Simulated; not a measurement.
Species: Ds I. Configuration: [Rn] 5f14 6d9 7s1 (a chosen configuration; the ground configuration is not known).

Method: scalar-relativistic Kohn-Sham, PBE, spin-polarised, spherical densities, point nucleus; open shells are filled with parallel spins first (spin-orbit coupling, left out, can overturn this in heavy ions); computed with a radial shooting solver on a logarithmic mesh with Libxc functionals.

Energy parts (Ry):
| part | energy |
|---|---|
| total | -89603.3750 |
| kinetic | 118689.3951 |
| electron-nucleus | -239033.5957 |
| Hartree | 32062.9770 |
| exchange-correlation | -1322.1514 |

Orbitals (lengths in bohr, moments of r in powers of bohr; r(max) is where P^2 peaks):
orbital,occ.,eigenvalue (Ry),r(max),<1/r>,<r>
1s up,1,-13540.90,0.005465,182.8,0.01007
1s down,1,-13540.90,0.005465,182.8,0.01007
2s up,1,-2732.335,0.03530,42.98,0.04236
2s down,1,-2732.332,0.03530,42.98,0.04236
2p up,3,-2063.915,0.03265,30.60,0.04256
2p down,3,-2063.913,0.03265,30.60,0.04256
3s up,1,-727.6501,0.1021,15.30,0.1106
3s down,1,-727.6488,0.1021,15.30,0.1106
3p up,3,-549.2373,0.1106,11.96,0.1202
3p down,3,-549.2360,0.1106,11.96,0.1202
3d up,5,-439.8130,0.09152,10.80,0.1107
3d down,5,-439.8111,0.09152,10.80,0.1107
4s up,1,-205.1994,0.2265,6.673,0.2361
4s down,1,-205.1970,0.2265,6.672,0.2361
4p up,3,-147.5947,0.2531,5.423,0.2647
4p down,3,-147.5923,0.2531,5.423,0.2647
4d up,5,-105.9344,0.2558,4.857,0.2734
4d down,5,-105.9317,0.2558,4.857,0.2734
4f up,7,-66.65792,0.2160,4.502,0.2601
4f down,7,-66.65530,0.2160,4.502,0.2601
5s up,1,-51.84182,0.4529,3.143,0.4682
5s down,1,-51.83657,0.4529,3.143,0.4682
5p up,3,-32.85109,0.5187,2.566,0.5420
5p down,3,-32.84621,0.5187,2.566,0.5420
5d up,5,-17.84071,0.5715,2.186,0.6138
5d down,5,-17.83542,0.5715,2.186,0.6137
6s up,1,-8.78006,0.9072,1.405,0.9710
6s down,1,-8.76219,0.9069,1.406,0.9699
5f up,7,-4.08768,0.6397,1.728,0.7526
5f down,7,-4.07814,0.6396,1.730,0.7516
6p up,3,-3.88259,1.110,1.064,1.232
6p down,3,-3.84579,1.108,1.068,1.228
7s up,1,-0.62875,2.207,0.4849,2.617
7s down,0,-0.55308,2.210,0.4789,2.658
6d up,5,-0.44708,1.499,0.6716,1.943
6d down,4,-0.37935,1.489,0.6745,1.945

The highest occupied level is 6d down at -5.161 eV. The configuration is held as typed, so some empty levels lie below it. The density falls to 0.001 e/bohr^3 at r = 4.43 bohr.

Run time: the calculation behind this took 0.58 s (wall time) on one thread (processor not recorded).
